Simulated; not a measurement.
CH7AlFNSi, SMILES `N[SiH](F)[CH2][AlH2]`, relaxed with RKS PBE0-D4/def2-TZVP from a PBE-D4/def2-SVP geometry. The force threshold is 0.005 eV/Å; the program also tests the step.

Total charge 0; spin multiplicity 1.

Start:

```xyz
12

N     0.252   -1.414    1.586
Si    0.318   -0.920   -0.050
F     1.497    0.412   -0.234
C    -1.076    0.100   -0.669
Al    0.097    1.760   -0.748
H    -0.279   -0.887    2.282
H     0.980   -1.989    2.014
H     0.994   -1.983   -0.853
H    -1.942    0.131    0.021
H    -1.423   -0.226   -1.671
H     0.025    2.746    0.517
H     0.556    2.271   -2.196
```

(1) By how much does the energy fall, and how many steps does the optimiser take? (Estimate.)

(2) Which bonds change most? (An estimate is asked.)

(3) Give the relaxed structure. (Estimate.)

Results:

(1) The program gave: 1.72 kcal/mol, in 10 steps, 1 of them rejected.

(2) The program gave: Si2–F3 from 1.788 to 1.719 Å; C4–Al5 from 2.034 to 2.008 Å; N1–Si2 from 1.710 to 1.687 Å.

(3) Computed: 
```xyz
12

N     0.265   -1.394    1.569
Si    0.335   -0.882   -0.037
F     1.473    0.396   -0.201
C    -1.066    0.100   -0.654
Al    0.072    1.752   -0.758
H    -0.286   -0.917    2.263
H     0.957   -2.000    1.977
H     0.981   -1.934   -0.849
H    -1.915    0.137    0.030
H    -1.409   -0.234   -1.635
H     0.024    2.746    0.483
H     0.569    2.230   -2.187
```

Wall time of a run on this molecule (12 atoms): PBE0-D4/def2-TZVP relaxation, 16 s. It ran on 4 threads of AMD EPYC 9R45. The host was shared with other jobs. The program was a development build.
